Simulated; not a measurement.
Results of a calculation; reference values are marked as such.
Question: Species: Fr LVII. Configuration: [Ar] 3d10 4s2 4p1 (the NIST ground configuration). Code: a radial shooting solver on a logarithmic mesh with Libxc functionals. Model: scalar-relativistic Kohn-Sham, PBE, spin-polarised, spherical densities, point nucleus; open shells are filled with parallel spins first (spin-orbit coupling, left out, can overturn this in heavy ions). Some entries of the table are withheld. Estimate them.

orbital  occ.  eigenvalue (eV)  <r> (bohr)
1s up       1        -104678.3     0.01478
1s down     1        -104677.0     0.01478
2s up       1        -21758.90     0.06206
2s down     1        -21758.15     0.06206
2p up       3        -18887.26     0.05705
2p down     3        -18886.10     0.05705
3s up       1        -7622.316      0.1576
3s down     1        -7620.942      0.1576
3p up       3        -6805.235      0.1597
3p down     3        -6803.669      0.1597
3d up       5        -6071.290      0.1441
3d down     5        -6069.884      0.1441
4s up       1        -3747.679      0.3111
4s down     1        -3740.208      0.3111
4p up       1              (1)      0.3220
4p down     0              (2)      0.3220
4d up       0              (3)      0.3167
4d down     0              (4)      0.3167
5s up       0        -2226.796      0.5181
5s down     0        -2222.879      0.5183

Answer: 
(1) 4p up eigenvalue (eV): -3438.397
(2) 4p down eigenvalue (eV): -3430.921
(3) 4d up eigenvalue (eV): -3147.051
(4) 4d down eigenvalue (eV): -3139.994

The calculation behind this took 0.2 s on one thread (processor not recorded).
